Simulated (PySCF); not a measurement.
Computed vibrations of Yb(CN)2

Yb(CN)2 (singlet in the valence; each metal's 4f electrons, 14 of them, lie in its core potential, out of spins and levels). PySCF 2.14.0, RKS PBE0, Yb lcecp-0-SVP with ECP60, C def2-SVP, N def2-SVP; non-relativistic Hamiltonian with scalar-relativistic core potentials where named; density fitting; no spin-orbit coupling. Central differences of gradients.

```xyz
5

Yb    0.0000    0.0000    0.0059
C     2.4763    0.0000   -0.0310
N     3.6436    0.0000   -0.0099
C    -2.4763    0.0000   -0.0310
N    -3.6436    0.0000   -0.0099
```

Run from Python with OMP_NUM_THREADS=2. Where DIIS fails, smearing, a level shift and second-order steps follow.
It took 37 s on 2 threads of Intel(R) Xeon(R) Platinum 8375C CPU @ 2.90GHz (Ice Lake) (shared host).

**Question.** What are the harmonic wavenumbers and infrared intensities?

**Answer.** Modes are labelled in C2v; negative numbers are unstable modes, those under 60 cm⁻¹ near the noise; a finer grid moves soft modes by up to 10 cm⁻¹.
| cm⁻¹ | km/mol | symmetry |
| --- | --- | --- |
| 12 | 48.3 | a1 |
| 77 | 0.1 | b1 |
| 90 | 14.7 | a1 |
| 107 | 0.0 | a2 |
| 108 | 0.1 | b2 |
| 299 | 0.1 | a1 |
| 307 | 128.6 | b2 |
| 2275 | 48.0 | b2 |
| 2275 | 0.0 | a1 |

**Question.** Is this a minimum?

**Answer.** Yes, within the noise of the softest modes. Ideal gas at 298.15 K and 1 bar: S = 360.6 J/(mol K), Cp = 88.2 J/(mol K), H − H(0 K) = 22.3 kJ/mol (rigid rotor, harmonic modes, spin degeneracy alone, that of the 4f electrons in the core included; the modes under 60 cm⁻¹ make these uncertain).

An lcecp potential fixes the number of 4f electrons, so in runs with it no electron can move into or out of that shell.
